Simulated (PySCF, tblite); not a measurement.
Species: C₆H₁₀F₃P.
SMILES with atom numbers: `[F:1][C:2]([F:3])([F:4])[CH2:5][CH2:6][P:7]1[CH2:8][CH2:9][CH2:10]1` (hydrogens: H11, H12 on C5; H13, H14 on C6; H15, H16 on C8; H17, H18 on C9; H19, H20 on C10)

Computed geometry: GFN2-xTB, gas phase.

**Question.** What internal coordinates does the optimisation give?

**Answer.** 
| bond | length (bohr) |
| --- | --- |
| F1–C2, C2–F3, C2–F4 | 2.537 |
| C2–C5 | 2.861 |
| C5–C6 | 2.883 |
| C6–P7 | 3.543 |
| P7–C8, P7–C10 | 3.549 |
| C8–C9, C9–C10 | 2.903 |
| C5–H11, C5–H12 | 2.063 |
| C6–H13, C6–H14 | 2.065 |
| C8–H15 and 3 like bonds | 2.059 |
| C9–H17, C9–H18 | 2.059 |

Bonds in one row agree within 0.02 bohr and their mean is given. A selection of angles:
| angle | degrees |
| --- | --- |
| F1–C2–F3 | 106.5 |
| F1–C2–C5 | 112.3 |
| F3–C2–C5 | 112.6 |
| C2–C5–C6 | 110.8 |
| C2–C5–H11 | 107.8 |
| C6–C5–H11 | 110.8 |
| H11–C5–H12 | 108.6 |
| C5–C6–P7 | 110.6 |
| C5–C6–H13 | 110.3 |
| P7–C6–H13 | 110.6 |
| P7–C6–H14 | 107.3 |
| H13–C6–H14 | 108.5 |
| C6–P7–C8 | 96.8 |
| C8–P7–C10 | 75.5 |
| P7–C8–C9 | 92.5 |
| P7–C8–H15 | 115.4 |
| P7–C8–H16 | 110.6 |
| C9–C8–H15 | 116.2 |
| C9–C8–H16 | 112.6 |
| H15–C8–H16 | 108.7 |
| C8–C9–C10 | 97.0 |
| C8–C9–H17 | 114.1 |
| C8–C9–H18 | 111.8 |
| H17–C9–H18 | 107.8 |
| C9–C10–H19 | 112.5 |
| P7–C10–C9 | 92.4 |
| P7–C10–H19 | 110.3 |

Dihedral angles: F1–C2–C5–C6 180° (antiperiplanar); C2–C5–C6–P7 180° (antiperiplanar); C5–C6–P7–C8 -166° (antiperiplanar); C6–P7–C8–C9 86° (synclinal); P7–C8–C9–C10 13° (synperiplanar); C8–C9–C10–P7 -13° (synperiplanar); C6–P7–C10–C9 -84° (synclinal). The mirror-image conformer, all signs reversed, is as good.

All 3 C–F bonds measure 1.342 to 1.344 Å. The 4-membered ring P7–C8–C9–C10 has internal angles of 75.5° to 97.0°; it is puckered, 0.09 Å rms from its mean plane, widest ring torsion 13°. P7 (phosphine phosphorus) is pyramidal (angles 98.3°, 96.8° and 75.5°, sum 270.7°, 1.06 Å off the plane of its three neighbours). Of the pairs four or more bonds apart, C9···H13 is among the closest relative to their van der Waals radii: 2.79 Å, 96 % of the sum of Bondi's values. The 4 C–C bonds span 1.514 Å (C2–C5, drawn single) to 1.536 Å (C8–C9, drawn single), a spread of 0.022 Å.

Point group: C1 (no symmetry element, even within 0.4 Å). Its GFN2-xTB frequencies are all real (lowest 33 cm⁻¹). One conformer, not necessarily the lowest. 2 starts were optimised and ended at 0.00 and 0.03 kcal/mol (GFN2-xTB); the lowest of these is shown.

Timing: one of the runs behind this, the PBE0/pcSseg-1 NMR shielding run (20 atoms in its input), took 41 s of wall time on one thread (processor not recorded).
